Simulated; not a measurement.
**Nudged elastic band run: BrClH4Si**

The input (input.yaml):

```yaml
crystal:
  periodic: [false, false, false]
  atoms:
    - { symbol: Si, position_ang: [0.327874, 0.0, -0.052492] }
    - { symbol: Cl, position_ang: [0.31914, 0.0, 2.048466] }
    - { symbol: H, position_ang: [1.761631, 0.0, -0.487811] }
    - { symbol: H, position_ang: [-0.36862, 1.235877, -0.531339] }
    - { symbol: H, position_ang: [-0.36862, -1.235877, -0.531339] }
    - { symbol: Br, position_ang: [-3.451778, 0.0, 1.465429] }
    - { symbol: H, position_ang: [-2.110826, 0.0, 2.007683] }
basis:
  gaussian: { orbitals: def2-SVP }
hamiltonian:
  xc: pbe
neb:
  order_check: false
  images: 9
  f_tol: 0.05
  max_iterations: 60
  final_atoms:
    - { symbol: Si, position_ang: [-0.43940872, 0.0, -0.56671707] }
    - { symbol: Cl, position_ang: [0.05284508, 0.0, 3.5478927] }
    - { symbol: H, position_ang: [0.68883402, 0.0, 0.41587371] }
    - { symbol: H, position_ang: [-0.42369425, 1.232424, -1.41862575] }
    - { symbol: H, position_ang: [-0.42369425, -1.232424, -1.41862575] }
    - { symbol: Br, position_ang: [-2.36784139, 0.0, 0.61408418] }
    - { symbol: H, position_ang: [-0.97823947, 0.0, 2.74471498] }
  initial_path:
    images:
      - { positions_ang: [[0.327874, 0.0, -0.052492], [0.31914, 0.0, 2.048466], [1.761631, 0.0, -0.487811], [-0.36862, 1.235877, -0.531339], [-0.36862, -1.235877, -0.531339], [-3.451778, 0.0, 1.465429], [-2.110826, 0.0, 2.007683]] }
      - { positions_ang: [[0.26495953, 0.0, -0.03928767], [0.24604433, 0.0, 2.13733528], [1.68958396, 0.0, -0.47813279], [-0.42739742, 1.2269816, -0.52288477], [-0.42739742, -1.2269816, -0.52288477], [-3.25793717, 0.0, 1.32768891], [-1.97905481, 0.0, 2.01676281]] }
      - { positions_ang: [[0.20204507, 0.0, -0.02608335], [0.17294866, 0.0, 2.22620456], [1.61753693, 0.0, -0.46845457], [-0.48617484, 1.2180862, -0.51443054], [-0.48617484, -1.2180862, -0.51443054], [-3.06409634, 0.0, 1.18994882], [-1.84728362, 0.0, 2.02584262]] }
      - { positions_ang: [[0.1391306, 0.0, -0.01287902], [0.09985299, 0.0, 2.31507384], [1.54548989, 0.0, -0.45877636], [-0.54495227, 1.2091908, -0.50597631], [-0.54495227, -1.2091908, -0.50597631], [-2.87025551, 0.0, 1.05220873], [-1.71551244, 0.0, 2.03492242]] }
      - { positions_ang: [[0.07621614, 0.0, 0.0003253], [0.02675732, 0.0, 2.40394312], [1.47344286, 0.0, -0.44909814], [-0.60372969, 1.2002954, -0.49752207], [-0.60372969, -1.2002954, -0.49752207], [-2.67641469, 0.0, 0.91446863], [-1.58374125, 0.0, 2.04400223]] }
      - { positions_ang: [[0.01330167, 0.0, 0.01352963], [-0.04633835, 0.0, 2.4928124], [1.40139582, 0.0, -0.43941993], [-0.66250711, 1.1914, -0.48906784], [-0.66250711, -1.1914, -0.48906784], [-2.48257386, 0.0, 0.77672854], [-1.45197006, 0.0, 2.05308204]] }
      - { positions_ang: [[-0.07724041, 0.0, -0.10251971], [-0.02650167, 0.0, 2.70382846], [1.25888346, 0.0, -0.2683612], [-0.61474454, 1.1996048, -0.67497942], [-0.61474454, -1.1996048, -0.67497942], [-2.45962737, 0.0, 0.74419967], [-1.35722394, 0.0, 2.19140863]] }
      - { positions_ang: [[-0.16778249, 0.0, -0.21856905], [-0.00666498, 0.0, 2.91484452], [1.1163711, 0.0, -0.09730247], [-0.56698197, 1.2078096, -0.86089101], [-0.56698197, -1.2078096, -0.86089101], [-2.43668087, 0.0, 0.7116708], [-1.26247782, 0.0, 2.32973522]] }
      - { positions_ang: [[-0.25832457, 0.0, -0.33461839], [0.0131717, 0.0, 3.12586058], [0.97385874, 0.0, 0.07375626], [-0.5192194, 1.2160144, -1.04680259], [-0.5192194, -1.2160144, -1.04680259], [-2.41373438, 0.0, 0.67914193], [-1.1677317, 0.0, 2.4680618]] }
      - { positions_ang: [[-0.34886664, 0.0, -0.45066773], [0.03300839, 0.0, 3.33687664], [0.83134638, 0.0, 0.24481498], [-0.47145683, 1.2242192, -1.23271417], [-0.47145683, -1.2242192, -1.23271417], [-2.39078789, 0.0, 0.64661305], [-1.07298558, 0.0, 2.60638839]] }
      - { positions_ang: [[-0.43940872, 0.0, -0.56671707], [0.05284508, 0.0, 3.5478927], [0.68883402, 0.0, 0.41587371], [-0.42369425, 1.232424, -1.41862575], [-0.42369425, -1.232424, -1.41862575], [-2.36784139, 0.0, 0.61408418], [-0.97823947, 0.0, 2.74471498]] }
```

Command:

```bash
$ dft run input.yaml --threads 2 --pin off --max-ram 3072MiB --backend cpu --events-out ev --progress --plain --runs-dir out
```

Output, in part (warnings, iteration lines, the closing report on the highest movable image, with atoms numbered from 0):

```
NEB end point (image 0): max|allowed force component| = 1.521e-2 eV/Å (the criterion of neb.relax_end_points is 1.000e-2)
NEB end point (image 10): max|allowed force component| = 2.836e-2 eV/Å (the criterion of neb.relax_end_points is 1.000e-2)
NEB iter   1: max|band force component| = 6.027e0 eV/Å  barrier→ = 2.1425 eV  barrier← = 2.0803 eV  Δτ_max = 0.2000 Å  (281 SCF iters)
NEB iter   2: max|band force component| = 2.316e0 eV/Å  barrier→ = 1.4725 eV  barrier← = 1.4103 eV  Δτ_max = 0.2000 Å  (256 SCF iters)
NEB iter   3: max|band force component| = 1.089e0 eV/Å  barrier→ = 1.2717 eV  barrier← = 1.2095 eV  Δτ_max = 0.2000 Å  (250 SCF iters)
NEB iter   4: max|band force component| = 8.687e-1 eV/Å  barrier→ = 1.3423 eV  barrier← = 1.2800 eV  Δτ_max = 0.0841 Å  (256 SCF iters)
NEB iter   5: max|band force component| = 6.508e-1 eV/Å  barrier→ = 1.3305 eV  barrier← = 1.2682 eV  Δτ_max = 0.0793 Å  (246 SCF iters)
NEB iter   6: max|band force component| = 4.000e-1 eV/Å  barrier→ = 1.3122 eV  barrier← = 1.2499 eV  CI = image 5  Δτ_max = 0.0221 Å  (248 SCF iters)
NEB iter   7: max|band force component| = 2.507e-1 eV/Å  barrier→ = 1.2928 eV  barrier← = 1.2306 eV  CI = image 5  Δτ_max = 0.0327 Å  (244 SCF iters)
NEB iter   8: max|band force component| = 1.750e-1 eV/Å  barrier→ = 1.2851 eV  barrier← = 1.2229 eV  CI = image 5  Δτ_max = 0.2000 Å  (237 SCF iters)
NEB iter   9: max|band force component| = 1.771e1 eV/Å  barrier→ = 3.1862 eV  barrier← = 3.1239 eV  CI = image 8  Δτ_max = 0.1000 Å  (226 SCF iters)
NEB iter  10: max|band force component| = 1.330e1 eV/Å  barrier→ = 2.4837 eV  barrier← = 2.4215 eV  CI = image 8  Δτ_max = 0.1993 Å  (248 SCF iters)
NEB iter  11: max|band force component| = 1.253e1 eV/Å  barrier→ = 1.7977 eV  barrier← = 1.7354 eV  CI = image 8  Δτ_max = 0.2000 Å  (254 SCF iters)
NEB iter  12: max|band force component| = 1.011e1 eV/Å  barrier→ = 1.2632 eV  barrier← = 1.2009 eV  CI = image 4  Δτ_max = 0.2000 Å  (239 SCF iters)
NEB iter  13: max|band force component| = 5.040e0 eV/Å  barrier→ = 1.2855 eV  barrier← = 1.2232 eV  CI = image 4  Δτ_max = 0.1948 Å  (245 SCF iters)
NEB iter  14: max|band force component| = 1.785e0 eV/Å  barrier→ = 1.2824 eV  barrier← = 1.2201 eV  CI = image 4  Δτ_max = 0.2000 Å  (232 SCF iters)
NEB iter  15: max|band force component| = 7.751e-1 eV/Å  barrier→ = 1.2812 eV  barrier← = 1.2189 eV  CI = image 4  Δτ_max = 0.1365 Å  (241 SCF iters)
NEB iter  16: max|band force component| = 1.091e0 eV/Å  barrier→ = 1.2813 eV  barrier← = 1.2190 eV  CI = image 4  Δτ_max = 0.0683 Å  (233 SCF iters)
NEB iter  17: max|band force component| = 1.155e-1 eV/Å  barrier→ = 1.2812 eV  barrier← = 1.2190 eV  CI = image 4  Δτ_max = 0.0079 Å  (208 SCF iters)
NEB iter  18: max|band force component| = 4.895e-2 eV/Å  barrier→ = 1.2812 eV  barrier← = 1.2189 eV  CI = image 4  Δτ_max = 0.0000 Å  (422 SCF iters)
Total energy: -90476.55766933 eV, -3324.9521671346 hartree
Atom 0 at    -0.210268    -0.000000    -0.095837 Å, force     0.005527     0.000000     0.003842 eV/Å
Atom 1 at     0.102076    -0.000000     2.454178 Å, force    -0.003644    -0.000000    -0.004403 eV/Å
Atom 2 at     1.290936    -0.000000     0.013101 Å, force     0.000431    -0.000000    -0.000225 eV/Å
Atom 3 at    -0.557737     1.274165    -0.802253 Å, force    -0.001416     0.001212    -0.000468 eV/Å
Atom 4 at    -0.557737    -1.274165    -0.802253 Å, force    -0.001416    -0.001212    -0.000468 eV/Å
Atom 5 at    -2.612781     0.000000     0.926916 Å, force    -0.002103    -0.000000    -0.000025 eV/Å
Atom 6 at    -1.345689     0.000000     2.224746 Å, force     0.002622     0.000000     0.001747 eV/Å
Dipole moment:     0.195134    -0.000000    -0.091433 e Å
```

The forces met the threshold. A vibrational analysis at the climbing image gives 2 clearly imaginary modes (343i, 148i cm⁻¹): a point of higher order. A lower path may pass nearby, or the ends, which weren't checked, may share the extra mode. The orbitals stay closed-shell, which can raise the energy where a bond breaks towards radicals; this wasn't checked here.

Final band (atoms are numbered from 1 in the order of the input):

```csv
image,path coordinate (Å),energy (eV),Si1–Cl2 (Å),Br6–H7 (Å),Si1–Br6 (Å)
0,0.00,0.00,2.10,1.45,4.07
1,0.45,0.04,2.11,1.45,3.63
2,0.91,0.29,2.15,1.48,3.23
3,1.36,0.87,2.29,1.57,2.87
4,1.82,1.28,2.57,1.81,2.61
5,2.13,1.11,2.82,1.96,2.47
6,2.45,0.78,3.09,2.07,2.37
7,2.77,0.45,3.35,2.16,2.31
8,3.09,0.21,3.59,2.26,2.28
9,3.40,0.08,3.85,2.40,2.27
10,3.72,0.06,4.14,2.54,2.26
```

The run took 3.2 min on 2 threads of Arm Neoverse V2 (shared host), peak memory 0.15 GiB.
